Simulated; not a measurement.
CH$_{2}$FHfNO$_{3}$, SMILES `O=C=[N][Hf]([OH])([OH])[F]`. Charge 0, multiplicity 1. Hf: def2 effective core potential. The structure was optimised at the PBE0-D4/def2-TZVP level. It is one conformer, not always the lowest.

```xyz
9

O    -3.696   -0.782    0.066
C    -2.539   -0.645    0.016
N    -1.349   -0.505   -0.037
Hf    0.678   -0.200   -0.107
O     1.066    1.138   -1.410
O     1.299    0.298    1.627
F     1.534   -1.830   -0.624
H     1.336    1.869   -1.956
H     1.671    0.656    2.426
```

(1) What is the dipole moment at PBE/def2-TZVPP? (An estimate is asked.)

(2) And with r2SCAN, B3LYP, ωB97M-V? (Estimate.)

(3) Give the Mulliken charges with PBE, ωB97M-V, B3LYP in def2-TZVPP. (Best estimate.)

## Answers

(1) The calculation gave: 4.05 D, with components (2.71, 2.95, 0.61) D in this frame, pointing from negative to positive charge.

(2) The calculation gave: r2SCAN 4.10 D, B3LYP 4.15 D, ωB97M-V 4.16 D.

(3) The program gave:
```tsv
atom	PBE	ωB97M-V	B3LYP
O1	-0.18	-0.25	-0.22
C2	0.15	0.30	0.23
N3	-0.25	-0.38	-0.34
Hf4	0.99	1.16	1.19
O5	-0.39	-0.41	-0.44
O6	-0.39	-0.41	-0.44
F7	-0.31	-0.35	-0.36
H8	0.19	0.17	0.19
H9	0.19	0.17	0.19
```

B3LYP here is the variant with VWN-RPA as its local correlation; programs differ in this.

Wall-clock times of runs on this molecule (9 atoms): PBE0-D4/def2-TZVPP single point, 8 s on 2 threads; wB97M-V/def2-TZVPP single point, 28 s on 2 threads; PBE0-D4/def2-TZVP relaxation, 48 s on one NVIDIA H100 GPU, with 2 threads. The processor was AMD EPYC 7R13. The hosts and some GPUs were shared, so the times are rough. The program was a development build.
